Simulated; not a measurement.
Bh+, configuration [Rn] 5f14 6d4 7s2.

All-electron calculation, non-relativistic Kohn-Sham, r2SCAN, spin-polarised, spherical densities, point nucleus; open shells are filled with parallel spins first (spin-orbit coupling, left out, can overturn this in heavy ions); meta-GGA in the generalised Kohn-Sham scheme; relativity is left out, which matters for an element this heavy. Program: a radial shooting solver on a logarithmic mesh with Libxc functionals.

Energy parts (eV):
part                       energy
total                  -999732.07
kinetic                 999561.13
electron-nucleus      -2370214.87
Hartree                 386116.13
exchange-correlation    -15194.46

Orbitals (lengths in bohr, moments of r in powers of bohr; r(max) is where P^2 peaks; r(90%) holds 90 % of the orbital's charge):
orbital  occ.  eigenvalue (eV)      <r>      <r^2>    r(max)  r(90%)
1s down     1        -137597.7  0.01412  0.0002663  0.009380  0.0251
1s up       1        -137597.7  0.01412  0.0002663  0.009380  0.0251
2s up       1        -24655.42  0.05876   0.004042   0.05052  0.0899
2s down     1        -24655.20  0.05876   0.004042   0.05052  0.0899
2p up       3        -23967.15  0.04947   0.002957   0.03905  0.0796
2p down     3        -23966.99  0.04947   0.002957   0.03905  0.0796
3s up       1        -6553.251   0.1446    0.02379    0.1352   0.210
3s down     1        -6553.212   0.1446    0.02379    0.1352   0.210
3p up       3        -6205.947   0.1366    0.02155    0.1263   0.203
3p down     3        -6205.910   0.1366    0.02155    0.1263   0.203
3d up       5        -5557.464   0.1177    0.01609   0.09796   0.181
3d down     5        -5557.356   0.1177    0.01609   0.09796   0.181
4s up       1        -1807.339   0.3000     0.1011    0.2890   0.425
4s down     1        -1807.290   0.3000     0.1011    0.2890   0.425
4p up       3        -1637.804   0.2974     0.1001    0.2847   0.426
4p down     3        -1637.732   0.2974     0.1000    0.2847   0.426
4d up       5        -1319.969   0.2893    0.09588    0.2708   0.424
4d down     5        -1319.846   0.2893    0.09588    0.2708   0.424
4f up       7        -874.5195   0.2686    0.08310    0.2238   0.408
4f down     7        -874.3926   0.2686    0.08310    0.2238   0.408
5s up       1        -429.2735   0.5958     0.3959    0.5724   0.836
5s down     1        -429.0307   0.5960     0.3961    0.5726   0.836
5p up       3        -356.7026   0.6126     0.4202    0.5830   0.866
5p down     3        -356.4721   0.6127     0.4204    0.5831   0.866
5d up       5        -225.9861   0.6546     0.4850    0.6064   0.943
5d down     5        -225.7486   0.6545     0.4846    0.6066   0.943
6s up       1         -72.8049    1.306      1.900     1.195    1.85
6s down     1         -70.4597    1.290      1.854     1.187    1.82
5f up       7         -63.6536   0.7889     0.7292    0.6634    1.20
5f down     7         -63.1794   0.7845     0.7191    0.6632    1.19
6p up       3         -50.8318    1.434      2.305     1.284    2.05
6p down     3         -48.0192    1.415      2.245     1.272    2.02
6d up       4         -17.8672    1.913      4.202     1.585    2.86
6d down     0         -14.5253    1.963      4.510     1.561    3.01
7s up       1         -11.7909    3.231      11.67     2.890    4.63
7s down     1         -10.7342    3.483      13.52     3.054    5.00

The highest occupied level is 7s down at -10.734 eV. The configuration is held as typed, so some empty levels lie below it. Spin moment in Bohr magnetons: 4. Summed over all electrons, <r^2> = 80.99 bohr^2, which gives a Langevin (diamagnetic) susceptibility term of -64.1 x 10^-6 cm^3/mol. Virial ratio -V/T = 2.00017.

Cost: the calculation behind this took 0.3 s of wall time on one thread (processor not recorded).
